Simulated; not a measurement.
Program: an electronic-structure code.

input.yaml

```yaml
crystal:
  periodic: [false, false, false]
  atoms:
    - { symbol: W, position_ang: [-0.031708, -0.201666, -0.081829] }
    - { symbol: F, position_ang: [0.018247, -0.534307, 1.758371] }
    - { symbol: H, position_ang: [1.334412, -0.008638, -1.003853] }
    - { symbol: H, position_ang: [0.511398, 1.372639, -0.299777] }
    - { symbol: Cl, position_ang: [-2.21688, -0.126482, -0.832571] }
    - { symbol: H, position_ang: [1.063463, -1.431955, -0.047052] }
    - { symbol: H, position_ang: [0.060749, -1.218676, -1.382827] }
    - { symbol: H, position_ang: [-2.208205, 2.268199, 2.061044] }
    - { symbol: H, position_ang: [-1.701176, 2.077285, 2.575692] }
magnetization:
  spin_polarized: true
  initial_magnetization: 1
basis:
  gaussian: { orbitals: def2-SVP }
hamiltonian:
  xc: hf
neb:
  order_check: false
  images: 5
  f_tol: 0.05
  max_iterations: 8
  initial_path: linear
  final_atoms:
    - { symbol: W, position_ang: [-0.66724966, -0.05746103, -0.10884987] }
    - { symbol: F, position_ang: [0.12489449, 0.4489001, 2.29099185] }
    - { symbol: H, position_ang: [0.99342362, -0.05827868, -0.15225856] }
    - { symbol: H, position_ang: [0.04402518, 1.45116541, -0.13327487] }
    - { symbol: Cl, position_ang: [-2.20328735, -1.04962304, -1.52179228] }
    - { symbol: H, position_ang: [0.02502381, -1.37773699, 0.68287366] }
    - { symbol: H, position_ang: [0.03398792, 0.40472113, -1.5237731] }
    - { symbol: H, position_ang: [-1.59205251, 1.10484681, 0.71376814] }
    - { symbol: H, position_ang: [0.0715345, 1.32986528, 2.49951303] }
```

Command:

```bash
$ dft run input.yaml --threads 1 --pin off --max-ram 2048MiB --backend cpu --events-out ev --progress --plain --runs-dir out
```

Q: What happens when this is run?

A: The input was rejected before any iteration.

```
Error: a molecule whose nuclei and cores have a total charge of 46 cannot have a net charge of 0 together with 1 unpaired electrons
```

Time and hardware: the run behind this (9 atoms in its input) lasted 0.04 s of wall time on one thread of Arm Neoverse N1. The host was shared with other jobs. The program was a development build.
